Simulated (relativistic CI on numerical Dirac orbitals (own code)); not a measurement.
# Energy levels of Lr58+

Method of calculation: Dirac-Coulomb-Breit CI, separate exchange-only KLI orbitals for each configuration, a model potential for QED, unscaled Slater integrals (own radial code, finite nucleus).

Configuration list (outside the closed core [Ar] 3d10): 4s2 4p6 4d9, 4s2 4p6 4d8 4f, 4s2 4p5 4d10, 4s2 4p5 4d9 4f, 4s 4p6 4d10, 4s 4p6 4d9 4f, 4s2 4p6 4d8 5s, 4s2 4p6 4d7 4f 5s, 4s2 4p6 4d8 5p, 4s2 4p6 4d8 5d, 4s2 4p5 4d9 5s. Double excitations out of closed p, d and f shells are left out; levels of such configurations are missing from the list, as are those of other unlisted configurations, and high levels can miss mixing partners.

The lowest level is 4s2 4p6 4d9 2D_5/2, with 100 % of that term; Hund's rules for 4s2 4p6 4d9 give 2D with J = 5/2, in agreement.

```tsv
No.	Configuration	Term	J	E (eV)	%	Next component (%)	Lifetime (s)	jj configuration (%)
1	4s2 4p6 4d9	2D	5/2	0.000	100			4d5/2^5 (100)
2	4s2 4p6 4d9	2D	3/2	98.881	100		1.23e-07	4d3/2^3 4d5/2^6 (100)
3	4s2 4p6 4d8 4f	2F°	5/2	331.729	28	26 4D°	5.75e-10	4d5/2^4 4f5/2 (100)
4	4s2 4p6 4d8 4f	4P°	3/2	334.153	35	20 4D°	7.19e-11	4d5/2^4 4f5/2 (98)
5	4s2 4p6 4d8 4f	4F°	7/2	335.282	39	20 2G°	2.77e-10	4d5/2^4 4f5/2 (96)
6	4s2 4p6 4d8 4f	2I°	13/2	338.237	45	31 4I°		4d5/2^4 4f5/2 (100)
7	4s2 4p6 4d8 4f	4G°	9/2	340.095	33	23 2H°	3.49e-04	4d5/2^4 4f5/2 (98)
8	4s2 4p6 4d8 4f	2F°	5/2	340.729	38	19 4F°	7.52e-09	4d5/2^4 4f5/2 (96)
9	4s2 4p6 4d8 4f	4H°	11/2	342.296	36	30 2H°	2.92e-03	4d5/2^4 4f5/2 (98)
10	4s2 4p6 4d8 4f	2G°	7/2	345.839	34	23 4F°	8.46e-09	4d5/2^4 4f5/2 (97)
11	4s2 4p6 4d8 4f	2D°	3/2	346.874	48	24 4D°	6.50e-09	4d5/2^4 4f5/2 (98)
12	4s2 4p6 4d8 4f	2H°	9/2	349.887	37	26 2G°	3.74e-04	4d5/2^4 4f5/2 (99)
13	4s2 4p6 4d8 4f	2P°	1/2	350.851	50	46 4D°	4.70e-08	4d5/2^4 4f5/2 (100)
14	4s2 4p6 4d8 4f	2F°	5/2	361.870	53	23 4G°	1.49e-08	4d5/2^4 4f5/2 (96)
15	4s2 4p6 4d8 4f	4I°	15/2	364.820	82	18 2K°	8.34e-06	4d5/2^4 4f7/2 (100)
16	4s2 4p6 4d8 4f	2P°	1/2	365.523	47	31 2S°	1.61e-09	4d5/2^4 4f7/2 (100)
17	4s2 4p6 4d8 4f	2G°	9/2	366.253	53	32 4F°	1.97e-06	4d5/2^4 4f7/2 (98)
18	4s2 4p6 4d8 4f	4H°	13/2	368.593	68	29 2I°	7.61e-06	4d5/2^4 4f7/2 (100)
19	4s2 4p6 4d8 4f	2F°	7/2	371.779	49	24 4D°	1.69e-09	4d5/2^4 4f7/2 (98)
20	4s2 4p6 4d8 4f	2H°	11/2	372.309	47	46 4G°	5.28e-06	4d5/2^4 4f7/2 (99)
21	4s2 4p6 4d8 4f	2P°	3/2	372.318	35	22 4s2 4p5 4d10 2P°	2.08e-11	4d5/2^4 4f7/2 (75)
22	4s2 4p6 4d8 4f	2G°	9/2	378.652	46	37 4F°	4.41e-06	4d5/2^4 4f7/2 (99)
23	4s2 4p6 4d8 4f	2D°	5/2	382.069	47	27 2F°	5.29e-10	4d5/2^4 4f7/2 (95)
24	4s2 4p6 4d8 4f	4G°	11/2	382.341	50	41 2H°	4.13e-06	4d5/2^4 4f7/2 (99)
25	4s2 4p6 4d8 4f	2D°	3/2	385.576	37	35 2P°	1.10e-11	4d5/2^4 4f7/2 (97)
26	4s2 4p6 4d8 4f	2F°	7/2	393.630	51	23 4D°	5.24e-11	4d5/2^4 4f7/2 (99)
27	4s2 4p6 4d8 4f	2F°	7/2	393.690	24	23 4F°	9.75e-13	4d5/2^4 4f7/2 (75)
28	4s2 4p6 4d8 4f	2F°	5/2	393.911	26	20 2D°	9.29e-13	4d5/2^4 4f7/2 (78)
29	4s2 4p5 4d10	2P°	3/2	403.730	54	12 4s2 4p6 4d8 4f 2P°	1.37e-12	4p3/2^3 (54)
30	4s2 4p6 4d8 4f	4F°	3/2	427.236	75	13 2D°	3.35e-10	4d3/2^3 4d5/2^5 4f5/2 (98)
31	4s2 4p6 4d8 4f	4D°	1/2	431.790	43	33 4P°	2.17e-10	4d3/2^3 4d5/2^5 4f5/2 (98)
32	4s2 4p6 4d8 4f	4G°	5/2	432.491	35	35 4F°	9.28e-11	4d3/2^3 4d5/2^5 4f5/2 (96)
33	4s2 4p6 4d8 4f	4I°	11/2	434.799	61	24 2I°	9.66e-08	4d3/2^3 4d5/2^5 4f5/2 (100)
34	4s2 4p6 4d8 4f	4D°	3/2	435.824	32	28 2P°	7.86e-11	4d3/2^3 4d5/2^5 4f5/2 (96)
35	4s2 4p6 4d8 4f	4H°	9/2	435.988	48	30 2G°	9.74e-08	4d3/2^3 4d5/2^5 4f5/2 (99)
36	4s2 4p6 4d8 4f	4H°	7/2	436.787	35	27 4G°	8.93e-11	4d3/2^3 4d5/2^5 4f5/2 (99)
37	4s2 4p6 4d8 4f	2K°	13/2	438.498	77	15 2I°	3.80e-07	4d3/2^3 4d5/2^5 4f5/2 (99)
38	4s2 4p6 4d8 4f	2G°	9/2	441.243	31	26 2H°	1.81e-07	4d3/2^3 4d5/2^5 4f5/2 (99)
39	4s2 4p6 4d8 4f	2D°	5/2	442.494	33	29 2F°	3.01e-09	4d3/2^3 4d5/2^5 4f5/2 (98)
40	4s2 4p6 4d8 4f	4D°	1/2	444.997	59	21 2P°	2.43e-09	4d3/2^3 4d5/2^5 4f5/2 (95)
41	4s2 4p6 4d8 4f	2F°	7/2	445.420	44	29 2G°	4.21e-11	4d3/2^3 4d5/2^5 4f5/2 (97)
42	4s2 4p6 4d8 4f	4D°	3/2	450.196	51	23 2D°	7.26e-11	4d3/2^3 4d5/2^5 4f5/2 (97)
43	4s2 4p6 4d8 4f	4G°	5/2	451.827	34	27 2D°	4.76e-11	4d3/2^3 4d5/2^5 4f5/2 (96)
44	4s2 4p6 4d8 4f	2I°	11/2	452.390	69	22 2H°	3.11e-07	4d3/2^3 4d5/2^5 4f5/2 (99)
45	4s2 4p6 4d8 4f	4G°	7/2	453.016	47	30 2G°	6.95e-11	4d3/2^3 4d5/2^5 4f5/2 (98)
```

Energies count from the lowest computed level; ° marks odd parity; lifetimes are radiative, by E1, M1, E2, M2, E3 decay to levels of this space only; some are left blank where a channel outside the calculation adds to the decay or the decay crosses a small, uncertain gap. Filled j subshells are mostly left out of the jj labels.

The mean weight of the leading LS term, summed over parents, in these 45 levels is 48 %, and that of the leading jj configuration (from the same eigenvectors) 96 %, so jj coupling describes them better and the LS labels are nominal.

At this charge energies of transitions that change n are usually good to better than 1 %, and those within a shell (Δn = 0) to a few per cent.

LS names give the leading component of a level, which can be under half, so a name can repeat, a term be missing and a line seem to break the LS rules.

Run time: the run behind this took 0.8 s on one thread of Arm Neoverse V1. The host was shared, so the time is rough.
